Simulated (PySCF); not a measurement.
# Broadened absorption spectrum of PhOCH2F

Species: PhOCH2F, C₇H₇FO.
SMILES: `FCOc1ccccc1`

Method used: PySCF, TDDFT B3LYP/def2-SVPD, vertical, gas phase, core orbitals frozen in the response. The structure is a single GFN2-xTB conformer in the gas phase; no vibrational or solvent corrections. Torsions of this conformer, `[F:1][CH2:2][O:3][c:4]1[cH:5][cH:6][cH:7][cH:8][cH:9]1`: F1–C2–O3–C4 -74°, C2–O3–C4–C5 13°.

Computed states:

```tsv
state	E (eV)	f
S1	5.27	0.015
S2	5.94	0.068
S3	6.46	0.015
S4	6.83	0.156
S5	6.88	0.339
S6	6.94	0.431
S7	7.05	0.070
S8	7.08	0.037
```

Each state is given a Gaussian of 0.25 eV full width at half maximum, with ε(max) = 2.175×10⁸ f / Δν̃ (Δν̃ the width in cm⁻¹). The width is an assumption, not a result. The curve ends short of the highest state used, and states not computed would add to its high-energy end.

Task: What does the envelope look like, and where are its maxima?

Result: 
(E (eV), ε (L mol⁻¹ cm⁻¹)): (4.89, 3), (4.95, 19), (5.00, 70), (5.06, 247), (5.11, 554), (5.17, 1088), (5.22, 1497), (5.28, 1638), (5.33, 1383), (5.38, 936), (5.44, 437), (5.49, 182), (5.55, 57), (5.60, 61), (5.66, 252), (5.71, 763), (5.77, 2165), (5.82, 4049), (5.88, 6404), (5.93, 7351), (5.99, 6473), (6.04, 4562), (6.10, 2241), (6.15, 988), (6.21, 358), (6.26, 328), (6.32, 655), (6.37, 1084), (6.42, 1466), (6.48, 1655)

Maxima: 235 nm (5.27 eV), ε about 1700, made up of S1 (100%); 209 nm (5.94 eV), ε about 7400, made up of S2 (100%) (ε in L mol⁻¹ cm⁻¹; maxima over ε = 5, shares over 10%). At its high-energy end, 6.48 eV, the curve is still rising (ε about 1700, from S3).

Task: What would ε be at 5.94 eV, the highest of these maxima, with half the width (0.125 eV)?

Result: About 14700 L mol⁻¹ cm⁻¹ against 7360, a factor of about 1.99; a lone state at its own centre would give exactly 2.

Task: Coming from long wavelengths, where does ε first pass 100 L mol⁻¹ cm⁻¹?

Result: At about 247 nm (5.02 eV), 0.25 eV below S1.

Task: On this curve, what absorbance would a 10⁻⁴ mol/L sample give at 248 nm over a 1 cm path?

Result: 248 nm is 4.999 eV, where ε is about 69 L mol⁻¹ cm⁻¹, so A = ε c l ≈ 0.0069 (Beer–Lambert, with the gas-phase spectrum and the assumed width).

Time: 43 s wall. Hardware: Arm Neoverse V2, one thread, shared host.
